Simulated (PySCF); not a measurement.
A GIAO shielding run with PySCF 2.14 (density fitting, non-relativistic, gas phase) on SMILES N([C@H]1[C@H](C#C)CC1)[SiH2]F, C$_{6}$H$_{10}$FNSi:

```
$ OMP_NUM_THREADS=1 python probes_run.py task.json out

{"job": {"kind": "nmr", "xc": "PBE0", "basis": "pcSseg-1"}, "charge": 0, "multiplicity": 1}
C     -2.070749     2.028477     1.242629
C     -1.599647     1.233584     0.480500
C     -1.017797     0.245205    -0.386642
C     -1.739543    -1.116350    -0.493655
C     -0.397872    -1.833869    -0.290580
C      0.235924    -0.505320     0.160105
N      1.510487    -0.167759    -0.383342
Si     2.570682     0.995305     0.288996
F      3.813667     0.968840    -0.732707
H     -2.491093     2.737701     1.890906
H     -0.813574     0.682285    -1.367439
H     -2.432110    -1.273968     0.330371
H     -2.252715    -1.306758    -1.433588
H     -0.383069    -2.642565     0.435899
H      0.034252    -2.189766    -1.224560
H      0.294874    -0.420485     1.246410
H      1.559292    -0.329644    -1.379985
H      2.123030     2.384019     0.290555
H      3.046157     0.520320     1.578453
```

Hardware: 1 thread of an Arm Neoverse N1, shared host. The job also computes population analyses, field gradients, ring-centre shieldings.

**Question.** How large is the calculation?

**Answer.** 76 electrons, 210 basis functions and 1104 auxiliary functions.

**Question.** How long does it take, and how much memory does it need?

**Answer.** 74 s of wall time, with 14 SCF cycles and 5 response iterations; peak memory 0.94 GiB. Times on a shared host scatter by some tens of per cent.
